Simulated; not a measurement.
Exchange energies: the exact (Fock) value of the Kohn-Sham orbitals and density-functional approximations, in hartree. Species: C2+ [He] 2s2; Rh17+ [Ar] 3d10. Method: non-relativistic Kohn-Sham, exchange-only PBE, spin-polarised, spherical densities, point nucleus; computed with a radial shooting solver on a logarithmic mesh with Libxc functionals. Every spin shell is full or empty, so the densities are truly spherical. Functionals are evaluated on that one density, not self-consistently.

functional,C2+,Rh17+
exact,-4.30142,-121.296
LDA,-3.7496,-114.47
PBEsol,-4.0752,-118.06
RPBE,-4.3287,-120.86
PW91,-4.2755,-121.01
PW86,-4.3342,-120.90
OPTX,-4.3016,-122.45
WC,-4.1723,-119.85
G96,-4.2955,-121.52
APBE,-4.3290,-121.47
TPSS,-4.3233,-120.85
revTPSS,-4.3144,-120.05
r2SCAN,-4.2850,-121.10
Tao-Mo,-4.3304,-120.17

Cost: of two timed runs behind this, the shorter took 0.05 s of wall time and the longer 0.1 s, on one thread (processor not recorded).
